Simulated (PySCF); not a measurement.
Compound: C7H6F4.
SMILES with atom numbers: `[F:1][C@@H:2]1[CH:3]=[CH:4][CH2:5][CH:6]=[C:7]1[C:8]([F:9])([F:10])[F:11]` (hydrogens: H12 on C2; H13 on C3; H14 on C4; H15, H16 on C5; H17 on C6)

Level: PBE0/pcSseg-1 in PySCF, non-relativistic, on one gas-phase PBE0-D3(BJ)/def2-SVP geometry that isn't relaxed in the solvent. The solvent is an IEF-PCM continuum (van der Waals radii × 1.2). The model holds no explicit solvent molecules, cavitation or dispersion.

Gas phase at PBE0/pcSseg-1: HOMO -7.93 eV, LUMO -0.76 eV, dipole 4.25 D.

Problem. What does the continuum do to the energy, the frontier levels and the dipole at PBE0/pcSseg-1 in acetone and acetonitrile?

Solution. 
```csv
solvent,ε,E(solvent) − E(gas) (kJ/mol),polarisation term (kJ/mol),distortion of the solute (kJ/mol),HOMO (eV),LUMO (eV),dipole (D)
acetone,20.49,-22.04,-26.10,4.06,-7.66,-0.56,5.41
acetonitrile,35.69,-22.84,-27.21,4.37,-7.65,-0.56,5.46
```

The polarisation term is half the interaction of the solute with the surface charges that it induces; the rest is the cost of distorting the solute's density. The sum is the electrostatic part of solvation alone. From acetone to acetonitrile the lowering changes by a factor 1.04, Onsager's factor (ε − 1)/(2ε + 1) by 1.03 and ε itself by 1.7.

Problem. Which radius a makes the point-dipole formula ΔE = −[(ε − 1)/(2ε + 1)]·μ²/a³ give the value in acetonitrile, with the gas-phase dipole?

Solution. μ = 1.674 au and |ΔE| = 0.00870 Eh give a = 2.84 Å; the farthest nucleus lies 3.14 Å from the centroid of the nuclei, so such a sphere wouldn't even hold the nuclei. The formula assumes a rigid point dipole at the centre of a sphere.

Problem. Which Hirshfeld charges (PBE0/pcSseg-1) respond most in acetone (means over atoms taken as equivalent)?

Solution. 
```json
{"atoms": "F1", "environment": "alkyl fluorine", "gas (e)": "-0.123", "solvent (e)": "-0.143", "change": "-0.020"}
{"atoms": "H15", "environment": "methylene hydrogen", "gas (e)": "+0.058", "solvent (e)": "+0.070", "change": "+0.012"}
{"atoms": "C7", "environment": "fully substituted alkene carbon", "gas (e)": "-0.051", "solvent (e)": "-0.062", "change": "-0.011"}
{"atoms": "H16", "environment": "methylene hydrogen", "gas (e)": "+0.060", "solvent (e)": "+0.070", "change": "+0.010"}
{"atoms": "C6", "environment": "alkene CH carbon", "gas (e)": "-0.022", "solvent (e)": "-0.013", "change": "+0.009"}
{"atoms": "C3", "environment": "alkene CH carbon", "gas (e)": "-0.057", "solvent (e)": "-0.067", "change": "-0.010"}
```

Problem. Which Mayer bond orders change most in acetone?

Solution. 
```csv
bond,length (Å),gas,solvent,change
F1–C2,1.388,0.879,0.851,-0.028
C6–C7,1.337,1.840,1.822,-0.018
C8–F9,1.332,1.024,1.012,-0.012
C3–C4,1.334,1.905,1.897,-0.008
C5–H15,1.107,0.906,0.898,-0.008
C5–H16,1.106,0.909,0.901,-0.008
C2–C3,1.493,1.043,1.050,+0.007
C5–C6,1.488,1.071,1.078,+0.007
```

Conformer computed: `[F:1][C@@H:2]1[CH:3]=[CH:4][CH2:5][CH:6]=[C:7]1[C:8]([F:9])([F:10])[F:11]`: C6–C7–C8–F9 -111°.

Run times: 3 timed runs behind this (PBE0/pcSseg-1 NMR shielding; inputs of 17 atoms) took 18 to 54 s of wall time each, on 1 to 2 threads of Intel Xeon Platinum 8488C or Intel Xeon Platinum 8581C. The hosts were shared with other jobs.
